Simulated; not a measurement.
Born–Oppenheimer molecular dynamics of BBrFH4N (8 atoms, charge 0, multiplicity 1). It starts at the highest image of a converged band, a first-order saddle point between two minima.

Theory: RKS PBE0-D4/def2-SVP.

| Quantity | Value |
| --- | --- |
| ensemble | NVE (velocity Verlet) |
| time step | 0.5 fs |
| steps asked | 200 |
| starting velocities drawn for | 300 K |
| seed | 3732 |

Frames 5 fs apart, positions in Å, forces in eV/Å.

Velocities at 25.0 fs (Å/ps):

```
B 0.57 -1.80 1.94
N 0.53 -5.49 -0.32
H 7.93 17.29 14.89
H -1.78 2.72 -5.77
F 0.90 -1.23 0.07
H -7.20 5.34 -14.23
Br -0.32 1.25 -0.20
H -3.83 -5.70 3.03
```

```xyz
8
Properties=species:S:1:pos:R:3:forces:R:3 time_fs=25.0 energy_less_start_eV=0.147 T=111
B 0.032 -0.011 0.276 0.23 -1.09 0.02
N -0.048 0.136 1.763 0.82 -0.16 -0.29
H -0.803 -0.219 2.338 -0.37 -0.16 -0.40
H 0.803 0.117 2.308 0.44 -0.18 -0.04
F 1.212 -0.214 -0.349 -0.96 0.57 1.04
H -0.981 -0.265 -0.330 0.05 0.23 0.07
Br -0.374 2.712 0.571 0.00 0.87 -0.39
H -0.208 1.528 1.563 -0.22 -0.07 -0.02
8
Properties=species:S:1:pos:R:3:forces:R:3 time_fs=30.0 energy_less_start_eV=0.105 T=165
B 0.034 -0.032 0.283 -0.15 -0.86 -0.31
N -0.038 0.108 1.759 0.97 -0.12 0.20
H -0.815 -0.162 2.365 0.08 -0.19 -0.59
H 0.848 0.109 2.278 -0.28 -0.20 -0.21
F 1.210 -0.217 -0.342 -0.75 0.41 1.00
H -0.979 -0.208 -0.366 0.20 0.12 0.30
Br -0.376 2.720 0.570 -0.03 0.62 -0.07
H -0.248 1.503 1.561 -0.03 0.22 -0.32
8
Properties=species:S:1:pos:R:3:forces:R:3 time_fs=35.0 energy_less_start_eV=-0.001 T=302
B 0.034 -0.072 0.286 0.10 -0.27 0.80
N -0.013 0.078 1.753 0.27 -0.40 -1.43
H -0.837 -0.156 2.285 -0.07 -0.29 0.19
H 0.873 0.054 2.230 0.20 -0.18 0.53
F 1.200 -0.214 -0.322 0.03 0.10 0.40
H -0.956 -0.125 -0.353 -0.53 -0.17 -0.18
Br -0.378 2.729 0.568 -0.14 0.94 -0.17
H -0.296 1.527 1.491 0.15 0.28 -0.12
8
Properties=species:S:1:pos:R:3:forces:R:3 time_fs=40.0 energy_less_start_eV=-0.059 T=376
B 0.033 -0.118 0.303 -0.97 0.09 0.11
N 0.018 0.040 1.730 -0.03 -1.03 0.07
H -0.844 -0.207 2.217 0.42 0.02 0.12
H 0.892 -0.041 2.262 -0.55 -0.05 -0.12
F 1.190 -0.211 -0.298 0.69 -0.14 -0.36
H -1.009 -0.082 -0.351 0.49 -0.34 0.39
Br -0.380 2.741 0.565 -0.23 1.96 -0.84
H -0.313 1.595 1.408 0.17 -0.50 0.63
8
Properties=species:S:1:pos:R:3:forces:R:3 time_fs=45.0 energy_less_start_eV=-0.104 T=435
B 0.017 -0.163 0.322 0.76 0.15 -0.74
N 0.047 -0.014 1.705 -0.91 -0.75 1.49
H -0.797 -0.266 2.193 -0.38 0.00 0.30
H 0.847 -0.153 2.297 0.63 0.00 -0.02
F 1.187 -0.209 -0.278 0.40 -0.23 -0.60
H -0.994 -0.116 -0.287 -0.47 -0.35 -0.28
Br -0.383 2.759 0.561 -0.17 0.91 -0.10
H -0.290 1.588 1.438 0.14 0.26 -0.05
8
Properties=species:S:1:pos:R:3:forces:R:3 time_fs=50.0 energy_less_start_eV=-0.191 T=547
B 0.012 -0.205 0.325 0.24 0.00 -0.77
N 0.062 -0.082 1.708 -0.84 -0.75 2.29
H -0.790 -0.315 2.219 0.18 0.13 -0.03
H 0.883 -0.258 2.293 -0.07 0.18 -0.51
F 1.190 -0.209 -0.265 0.25 -0.18 -0.80
H -1.045 -0.233 -0.264 0.25 -0.18 -0.05
Br -0.386 2.780 0.556 -0.08 0.35 0.23
H -0.235 1.624 1.467 0.06 0.45 -0.36
8
Properties=species:S:1:pos:R:3:forces:R:3 time_fs=55.0 energy_less_start_eV=-0.280 T=661
B 0.013 -0.247 0.316 -0.24 -0.28 1.10
N 0.064 -0.161 1.742 -0.42 -0.20 -0.88
H -0.777 -0.347 2.264 -0.06 -0.13 0.40
H 0.943 -0.332 2.209 0.07 0.05 0.27
F 1.196 -0.212 -0.263 0.21 -0.06 -0.78
H -1.053 -0.388 -0.262 0.48 0.11 -0.04
Br -0.389 2.802 0.551 -0.21 1.15 -0.58
H -0.160 1.734 1.443 0.16 -0.65 0.51
8
Properties=species:S:1:pos:R:3:forces:R:3 time_fs=60.0 energy_less_start_eV=-0.300 T=687
B 0.012 -0.294 0.328 0.74 -0.45 1.38
N 0.058 -0.245 1.768 0.08 0.01 -1.04
H -0.746 -0.401 2.373 0.36 -0.10 -0.14
H 0.988 -0.385 2.163 -0.38 0.12 0.29
F 1.204 -0.216 -0.269 -0.32 0.00 -0.12
H -0.977 -0.524 -0.281 -0.41 0.16 -0.33
Br -0.393 2.827 0.546 0.11 -0.09 0.38
H -0.060 1.751 1.487 -0.18 0.34 -0.43
8
Properties=species:S:1:pos:R:3:forces:R:3 time_fs=65.0 energy_less_start_eV=-0.300 T=687
B 0.024 -0.353 0.366 0.08 -0.67 -0.77
N 0.053 -0.328 1.776 0.65 0.07 -0.09
H -0.667 -0.479 2.465 -0.38 -0.10 -0.33
H 0.977 -0.411 2.188 0.10 0.16 0.10
F 1.209 -0.220 -0.277 -0.66 -0.03 0.55
H -0.951 -0.614 -0.343 0.30 0.37 0.57
Br -0.397 2.852 0.541 0.06 0.09 0.15
H 0.006 1.817 1.460 -0.14 0.11 -0.17
8
Properties=species:S:1:pos:R:3:forces:R:3 time_fs=70.0 energy_less_start_eV=-0.307 T=697
B 0.041 -0.424 0.391 0.80 -0.06 -0.89
N 0.059 -0.411 1.783 0.80 0.05 0.70
H -0.658 -0.579 2.473 -0.39 -0.07 -0.45
H 0.971 -0.401 2.233 0.03 0.11 -0.07
F 1.205 -0.224 -0.279 -0.52 -0.14 0.71
H -0.895 -0.630 -0.307 -0.65 -0.03 0.01
Br -0.401 2.877 0.536 -0.25 0.75 -0.48
H 0.051 1.885 1.411 0.17 -0.61 0.48
8
Properties=species:S:1:pos:R:3:forces:R:3 time_fs=75.0 energy_less_start_eV=-0.365 T=771
B 0.070 -0.498 0.396 -0.45 0.30 -0.29
N 0.078 -0.492 1.799 0.39 0.08 -0.17
H -0.728 -0.694 2.382 0.26 0.05 -0.15
H 0.970 -0.367 2.273 -0.25 -0.14 0.20
F 1.196 -0.230 -0.272 0.02 -0.20 0.24
H -0.949 -0.646 -0.246 0.12 -0.17 0.16
Br -0.405 2.905 0.531 0.36 -0.54 0.61
H 0.110 1.862 1.429 -0.45 0.61 -0.61
8
Properties=species:S:1:pos:R:3:forces:R:3 time_fs=80.0 energy_less_start_eV=-0.324 T=718
B 0.092 -0.565 0.398 -0.90 0.47 0.85
N 0.104 -0.573 1.811 0.01 0.02 -1.20
H -0.762 -0.802 2.271 0.09 0.03 0.49
H 0.927 -0.363 2.358 -0.05 -0.18 0.27
F 1.186 -0.238 -0.263 0.43 -0.13 -0.36
H -0.989 -0.702 -0.161 0.49 -0.24 -0.06
Br -0.409 2.931 0.526 -0.29 0.71 -0.49
H 0.092 1.926 1.353 0.22 -0.67 0.50
```

Of the whole run (100 fs, mean temperature of the second half 696 K): The conserved energy stayed within 0.061 meV per atom of its start (net change 0.059 meV per atom), so the integration is sound. The system heated up, since it started high on the potential surface and ran downhill. A run of 0.1 ps of so small a system gives no equilibrium averages. The orbitals stay closed-shell, which can raise the energy where a bond breaks towards radicals; this wasn't checked here.

The run took 6.9 min on 2 threads of Arm Neoverse V1, on a shared host, peak memory 0.2 GiB.
